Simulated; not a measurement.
Initial-state core-level shifts of neutral moscovium when its valence configuration changes from [Rn] 5f14 6d10 7s2 7p3. Calculated with a radial shooting solver on a logarithmic mesh with Libxc functionals: scalar-relativistic Kohn-Sham, PBE, spin-unpolarised, spherical densities, finite nucleus; Fermi nuclear charge, rms radius 6.1 fm (estimated from 0.836 A^(1/3) + 0.57 fm). Shifts are changes of the shell-averaged eigenvalues in eV (positive: less bound); the change of the density at the nucleus, which sets a Mossbauer isomer shift, is in e/bohr^3, on a base of 5.385e+07.

valence                     1s       3s       4f       6s  density at nucleus
5f14 6d10 7s1 7p4       -2.347   -2.300   -2.308   -2.277               -3186
5f14 6d9 7s2 7p4        -4.719   -4.803   -4.751   -4.526                +544
5f13.5 6d10 7s2 7p3.5   -7.145   -7.948   -7.713   -4.636                +885
5f14 6d10 7s1.5 7p3.5   -1.188   -1.165   -1.169   -1.154               -1563
5f14 6d9 7s1 7p5        -6.984   -7.023   -6.977   -6.709               -2871
5f13.5 6d9 7s2 7p4.5   -11.911  -12.804  -12.508   -9.173               +1437
5f13 6d9 7s2 7p5       -19.184  -20.904  -20.349  -13.826               +2341
5f13 6d10 7s2 7p4      -14.370  -15.996  -15.509   -9.280               +1782
5f13 6d10 7s1 7p5      -16.651  -18.231  -17.750  -11.479               -1735

Timing: 10 timed runs behind this took 0.17 to 0.29 s of wall time each (median 0.27 s), on one thread (processor not recorded).
